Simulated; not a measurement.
Cn, configuration [Rn] 5f14 6d10 7s2 (a chosen configuration; the ground configuration is not known).

All-electron calculation, Dirac Kohn-Sham, BLYP, spin-unpolarised, spherical densities, point nucleus. Program: a radial shooting solver on a logarithmic mesh with Libxc functionals.

Energy parts (hartree):
part                        energy
total                  -47526.3933
kinetic                 69643.5851
electron-nucleus      -133380.1490
Hartree                 16918.7183
exchange-correlation     -708.5478

Orbitals (lengths in bohr, moments of r in powers of bohr; <r^-3> diverges for s and p1/2; r(90%) holds 90 % of the orbital's charge):
| orbital | occ. | eigenvalue (hartree) | <1/r> | r(90%) | <r^-3> | <r^4> |
|---|---|---|---|---|---|---|
| 1s1/2 | 2 | -7091.771 | 192.6 | 0.0186 | - | 6.071e-08 |
| 2s1/2 | 2 | -1441.197 | 51.47 | 0.0647 | - | 7.291e-06 |
| 2p1/2 | 2 | -1395.172 | 51.00 | 0.0548 | - | 3.860e-06 |
| 2p3/2 | 4 | -994.2179 | 28.75 | 0.0728 | 74090 | 0.00001173 |
| 3s1/2 | 2 | -385.4386 | 17.86 | 0.158 | - | 0.0002646 |
| 3p1/2 | 2 | -365.2194 | 17.65 | 0.151 | - | 0.0002161 |
| 3p3/2 | 4 | -268.2393 | 11.71 | 0.184 | 20140 | 0.0004811 |
| 3d3/2 | 4 | -240.1706 | 11.61 | 0.163 | 3649 | 0.0002893 |
| 3d5/2 | 6 | -223.7277 | 10.75 | 0.171 | 2427 | 0.0003535 |
| 4s1/2 | 2 | -109.7862 | 7.542 | 0.327 | - | 0.004990 |
| 4p1/2 | 2 | -100.3308 | 7.386 | 0.326 | - | 0.004859 |
| 4p3/2 | 4 | -72.72096 | 5.374 | 0.387 | 5902 | 0.009665 |
| 4d3/2 | 4 | -59.08399 | 5.206 | 0.383 | 1046 | 0.009153 |
| 4d5/2 | 6 | -54.66111 | 4.898 | 0.399 | 670.4 | 0.01078 |
| 4f5/2 | 6 | -36.76225 | 4.685 | 0.381 | 182.4 | 0.008829 |
| 4f7/2 | 8 | -35.46208 | 4.571 | 0.388 | 165.1 | 0.009526 |
| 5s1/2 | 2 | -28.29245 | 3.465 | 0.636 | - | 0.07255 |
| 5p1/2 | 2 | -24.16382 | 3.334 | 0.653 | - | 0.08013 |
| 5p3/2 | 4 | -16.26769 | 2.556 | 0.774 | 1680 | 0.1585 |
| 5d3/2 | 4 | -10.56279 | 2.353 | 0.834 | 268.7 | 0.2105 |
| 5d5/2 | 6 | -9.45487 | 2.225 | 0.870 | 168.4 | 0.2505 |
| 5f5/2 | 6 | -2.74373 | 1.850 | 1.06 | 33.69 | 0.5560 |
| 5f7/2 | 8 | -2.51191 | 1.801 | 1.09 | 29.92 | 0.6159 |
| 6s1/2 | 2 | -5.00097 | 1.530 | 1.30 | - | 1.280 |
| 6p1/2 | 2 | -3.54345 | 1.406 | 1.41 | - | 1.748 |
| 6p3/2 | 4 | -1.91902 | 1.068 | 1.76 | 319.6 | 4.272 |
| 6d3/2 | 4 | -0.36498 | 0.7837 | 2.54 | 30.03 | 19.33 |
| 6d5/2 | 6 | -0.24870 | 0.7133 | 2.84 | 16.77 | 30.71 |
| 7s1/2 | 2 | -0.34550 | 0.5253 | 3.63 | - | 76.08 |

The highest occupied level is 6d5/2 at -6.767 eV. Summed over all electrons, <r^2> = 78.92 bohr^2, which gives a Langevin (diamagnetic) susceptibility term of -62.5 x 10^-6 cm^3/mol.

Time and hardware: the calculation behind this took 0.25 s of wall time on one thread (processor not recorded).
